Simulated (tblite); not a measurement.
Parent: `[CH3:1][P:2](=[S:3])([CH:4]1[CH2:5][CH2:6]1)[CH:7]1[CH2:8][CH2:9]1` with C1–P2–C4–C5 -94°, C1–P2–C7–C8 86°, C7H13PS.

Structures optimised with GFN2-xTB, isolated species. One conformer each, not checked by frequencies here.

```csv
coordinate of the parent,value
C1–P2,1.838 Å
P2=S3,1.935 Å
P2–C4,1.827 Å
C4–C5,1.501 Å
C5–C6,1.490 Å
P2–C7,1.828 Å
C7–C8,1.502 Å
C8–C9,1.490 Å
C4–C6,1.501 Å
C7–C9,1.501 Å
C1–P2–S3,114.2°
C1–P2–C4,103.9°
C1–P2–C7,103.3°
S3–P2–C4,115.4°
S3–P2–C7,115.4°
C4–P2–C7,102.9°
P2–C4–C5,117.3°
P2–C4–C6,116.5°
C5–C4–C6,59.5°
C4–C5–C6,60.3°
C4–C6–C5,60.2°
P2–C7–C8,116.6°
P2–C7–C9,117.2°
C8–C7–C9,59.5°
C7–C8–C9,60.2°
C7–C9–C8,60.3°
```

Problem. How does the shared frame change in `[PH2:1][P:2](=[S:3])([CH:4]1[CH2:5][CH2:6]1)[CH:7]1[CH2:8][CH2:9]1` with H–P1–P2–S3 66° and -26°, P1–P2–C4–C5 -32°, P1–P2–C7–C8 159°, C6H12P2S? Atoms pair as P2 = P2, S3 = S3, C4 = C4, C5 = C5, C6 = C6, C7 = C7, C8 = C9, C9 = C8 (parent first).

Solution. 
```csv
parent,relative,value in the relative,change
P2=S3,P2=S3,1.945 Å,+0.010
P2–C4,P2–C4,1.828 Å,+0.001
C4–C5,C4–C5,1.500 Å,-0.001
C5–C6,C5–C6,1.491 Å,+0.001
P2–C7,P2–C7,1.831 Å,+0.003
C7–C8,C7–C9,1.500 Å,-0.002
C8–C9,C9–C8,1.490 Å,0.000
C4–C6,C4–C6,1.499 Å,-0.002
C7–C9,C7–C8,1.501 Å,0.000
S3–P2–C4,S3–P2–C4,114.1°,-1.3
S3–P2–C7,S3–P2–C7,114.6°,-0.8
C4–P2–C7,C4–P2–C7,102.3°,-0.6
P2–C4–C5,P2–C4–C5,118.6°,+1.3
P2–C4–C6,P2–C4–C6,119.4°,+2.9
C5–C4–C6,C5–C4–C6,59.6°,+0.1
C4–C5–C6,C4–C5–C6,60.2°,-0.1
C4–C6–C5,C4–C6–C5,60.2°,0.0
P2–C7–C8,P2–C7–C9,117.1°,+0.5
P2–C7–C9,P2–C7–C8,117.4°,+0.2
C8–C7–C9,C9–C7–C8,59.5°,0.0
C7–C8–C9,C7–C9–C8,60.2°,0.0
C7–C9–C8,C7–C8–C9,60.2°,-0.1
```

Of the parent's bonds, P2–S3 changes most (+0.010 Å). Bonds of the relative outside the shared frame: P1–P2 2.201 Å.

The numbers are calculated, not measured.

Of two timed runs behind this (GFN2-xTB geometry optimisation; inputs of 21 to 22 atoms), the shorter needed 0.91 s of wall time and the longer 1.9 s, on one thread of Arm Neoverse N1 or Arm Neoverse V2. The hosts were shared with other jobs, which can slow a run.
